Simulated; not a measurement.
A set of 12 reactions (isomerisation), with CCSD(T)/CBS values in kJ/mol:

```tsv
reaction	ΔE
`FC(I)O[SiH3]` → `F[SiH2]OCI`	-212.1
`OCN1CO[SiH2]1` → `N[SiH](C=O)CO`	37.7
`F[SiH2]N([SiH3])[SiH3]` → `N[SiH2][SiH](F)[SiH3]`	151.9
`[AlH2][SiH]1CSC1` → `C=C[SiH2][S][AlH2]`	-132.9
`NC([SiH3])[SiH2]O` → `C[SiH2]O[SiH2]N`	-276.8
`C=C(F)C(=N)O` → `N=C(O)C=CF`	-8.4
`[SiH3]C1C=C1` → `CC#C[SiH3]`	-146.0
`[SiH3][CH2][SnH2][Cl]` → `C[SiH](Cl)[SnH3]`	-33.1
`OC1CCCC1` → `C1CCOCC1`	16.8
`[SiH3]CC(Cl)Cl` → `C[SiH2]C(Cl)Cl`	-31.7
`CCC1CCCCC1` → `C=C(C)CC(C)(C)C`	71.6
`O[Si]1(Cl)CO1` → `O[Si@@H]1O[C@@H]1Cl`	144.6
```

Isolated molecules relaxed with PBE0-D4/def2-TZVP; ΔE leaves out vibrations. CCSD(T)/CBS adds triple-zeta CCSD(T) − MP2 to the extrapolated MP2 energy (def2 sets, frozen cores). Functionals use def2-TZVPP. B3LYP here is the variant with VWN-RPA as its local correlation; programs differ in this. def2 core potentials past Kr. For I, Sn outer-core shells are correlated without core-valence functions, which leaves a few kJ/mol of doubt a bond. One conformer a species, not always the lowest. Close contacts that the SMILES don't draw, and that count in the energies: S···Al 2.51 Å in `[AlH2][SiH]1CSC1`.

Problem. Give the mean, mean absolute and largest difference (level minus CCSD(T)/CBS, kJ/mol) for: PBE-D4, r2SCAN-D4, PBE0-D4, ωB97M-V, B2PLYP, r2SCAN, B3LYP, MP2/def2-TZVPP, SCS-MP2/def2-TZVPP, CCSD/def2-TZVPP, HF/def2-QZVPP, MP2/def2-QZVPP, SCS-MP2/def2-QZVPP, MP2/CBS(def2). (Estimate.)

Solution. Computed: 
```
             level  mean  mean absolute  largest
            PBE-D4   1.3           15.8    -46.2
         r2SCAN-D4  -0.2            6.2    -17.3
           PBE0-D4   3.9           12.9    -31.1
           ωB97M-V   1.9            3.8     11.2
            B2PLYP  -3.8            4.7    -12.5
            r2SCAN  -0.3            6.3    -18.3
             B3LYP  -6.7            8.7    -20.7
    MP2/def2-TZVPP   2.9            5.0     18.8
SCS-MP2/def2-TZVPP   1.0            4.9     20.1
   CCSD/def2-TZVPP   0.1            3.4     -8.6
     HF/def2-QZVPP  -7.4           15.9    -62.7
    MP2/def2-QZVPP   2.4            5.4     18.3
SCS-MP2/def2-QZVPP   0.4            5.3     19.3
     MP2/CBS(def2)   2.1            5.4     16.3
```

The largest T1 diagnostic in the set is 0.014, for `N=C(O)C=CF` (customary mark 0.02).

CCSD(T)/CBS is a level of theory with its own doubt, and the functionals carry their triple-zeta basis error, so these figures describe this set and don't rank the functionals.

Wall-clock times of runs on species here (8 to 24 atoms): PBE-D4/def2-TZVPP single point (24 runs), 1.3 to 15 s each on 2 to 5 threads, plus one NVIDIA H100 GPU for 6 of the runs; B97M-V/def2-TZVPP single point (10 runs), 5.5 to 15 s each on 2 to 4 threads, plus one NVIDIA H100 GPU for 2 of the runs; MP2/def2-QZVPP single point (24 runs), 4.1 to 43 s each on 2 to 5 threads, plus one NVIDIA H100 GPU for 6 of the runs; PBE0-D4/def2-TZVP vibrational analysis (9 runs), 1.7 to 4.2 min each on 2 to 4 threads, plus one NVIDIA H100 GPU for one of the runs. They ran on various AMD EPYC, Arm Neoverse and Intel Xeon processors (where recorded). Some hosts and some GPUs were shared, so the times are rough. The program was a development build.
